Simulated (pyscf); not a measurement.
# O=Hf=O, singlet

Gas-phase minimum from PySCF at ωB97X-D3(BJ)/def2-SVP, one conformer. 

SMILES: [O]=[Hf]=[O]
```xyz
3

O      1.0653    -0.9474    -0.2108
Hf     0.0162     0.1008    -1.1913
O     -0.2267     1.6344    -0.3251
```

Bonded distances (Å): O1–Hf2 1.778, Hf2–O3 1.778. Bond angles (°): O1–Hf2–O3 108.7.

Properties at ωB97X-D3(BJ)/def2-SVP:

```
Property                                                                                                                            Value
---------------------------------------------------------------------------------------------------------------------  ------------------
Harmonic wavenumbers, unscaled                                                                                         296, 870, 947 cm⁻¹
Zero-point energy                                                                                                            3.0 kcal/mol
Rotational symmetry number                                                                                                              2
Entropy of this conformer at 298 K and 1 atm, rigid rotor and harmonic oscillator, modes under 100 cm⁻¹ raised to 100     275.8 J/(mol K)
Dipole moment                                                                                                                      8.32 D
```

Single-point totals, which compare only within one level (frozen core for MP2 and CC):

```tsv
level	total energy (hartree)
ωB97X-D3(BJ)/def2-TZVP	-198.58298
PBE/def2-TZVP	-198.43694
r²SCAN/def2-TZVP	-198.50756
B3LYP-D3(BJ)/def2-TZVP	-198.57054
PBE0-D3(BJ)/def2-TZVP	-198.37692
M06-2X/def2-TZVP	-198.38899
ωB97M-D3(BJ)/def2-TZVP	-198.54070
HF/def2-TZVPP	-197.25530
MP2/def2-TZVPP	-198.07685
CCSD/def2-TZVPP	-198.03739
CCSD(T)/def2-TZVPP	-198.08152
```

The CCSD(T) − MP2 part came from the unnamed code, without density fitting, on the same reference. The frozen core leaves the outer d or s,p core shells of the metals and heavy elements correlated in the MP2 and CC values, and def2-TZVPP describes them poorly, so these totals are far from the basis limit. Elements past Kr carry the def2 core potentials, without spin-orbit coupling.
